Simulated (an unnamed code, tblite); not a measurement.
Removing and adding an electron: V(OPh)Cl3 (C₆H₅Cl₃OV). The state is a doublet with charge 0. Geometry: PBE-D4/def2-SVP. The unnamed code, gas phase; energy differences of separate SCF runs; the oxidised species is a singlet (the triplet lies 0.10 eV higher at PBE0-D4/def2-TZVP); the reduced species is a triplet (the singlet lies 1.63 eV higher at PBE0-D4/def2-TZVP).

```xyz
16

V     1.257   -2.559   -1.119
O     1.310   -0.920   -0.498
C     0.446    0.023   -0.042
C     0.993    1.245    0.408
C     0.137    2.243    0.886
C    -1.253    2.032    0.917
C    -1.788    0.812    0.467
C    -0.948   -0.199   -0.014
H     2.083    1.381    0.372
H     0.558    3.196    1.238
H    -1.922    2.820    1.293
H    -2.875    0.644    0.490
H    -1.353   -1.157   -0.369
Cl   -0.081   -2.465   -2.819
Cl    0.265   -3.695    0.434
Cl    3.171   -3.401   -1.644
```

The xTB rows come from tblite. No other spin state of charge 0 was run.

```json
{"level": "GFN1-xTB", "−HOMO (eV)": "–", "vertical IE (eV)": "13.25", "−LUMO (eV)": "–", "vertical EA (eV)": "8.34", "HOMO–LUMO gap (eV)": "–", "IE − EA (eV)": "4.90", "remarks": "–"}
{"level": "PBE-D4/def2-TZVP", "−HOMO (eV)": "5.20", "vertical IE (eV)": "7.72", "−LUMO (eV)": "4.84", "vertical EA (eV)": "2.35", "HOMO–LUMO gap (eV)": "0.37", "IE − EA (eV)": "5.37", "remarks": "HOMO above zero (-1 triplet), restricted singlet, untested (+1 singlet)"}
{"level": "PBE0-D4/def2-TZVP", "−HOMO (eV)": "7.37", "vertical IE (eV)": "8.80", "−LUMO (eV)": "4.38", "vertical EA (eV)": "3.23", "HOMO–LUMO gap (eV)": "2.99", "IE − EA (eV)": "5.57", "remarks": "restricted singlet, untested (+1 singlet)"}
```

Question: Estimate the rows for GFN2-xTB, B97M-V/def2-TZVP.

Answer: 
| level | −HOMO (eV) | vertical IE (eV) | −LUMO (eV) | vertical EA (eV) | HOMO–LUMO gap (eV) | IE − EA (eV) | remarks |
| --- | --- | --- | --- | --- | --- | --- | --- |
| GFN2-xTB | – | 12.12 | – | 7.26 | – | 4.86 | – |
| B97M-V/def2-TZVP | 6.08 | 8.25 | 5.16 | 2.88 | 0.92 | 5.37 | restricted singlet, untested (+1 singlet) |

   A HOMO above zero means that the electron is unbound at that level or that self-interaction error raises the level; the energy of removing that electron tells which. HOMO and LUMO are the levels of the spin that leaves or enters (xTB has no such levels and no spin-polarisation term). Other spin states of the ions may lie lower, which would lower the ionisation energy or raise the affinity. Raw xTB energy differences between charge states are shifted by several eV; the methods need an empirical correction for them. Sets without diffuse functions give affinities that are too small.

Wall time of the runs with 16 atoms in the input: PBE-D4/def2-TZVP single point in the unnamed code (3 runs), 8 to 21 s each on 6 threads; B97M-V/def2-TZVP single point in the unnamed code (3 runs), 30 to 56 s each on 6 threads; PBE0-D4/def2-TZVP single point in the unnamed code (3 runs), 21 to 76 s each on 6 threads. They ran on Intel Xeon at 2.7 GHz. The hosts were shared with other jobs. The unnamed code was a development build.
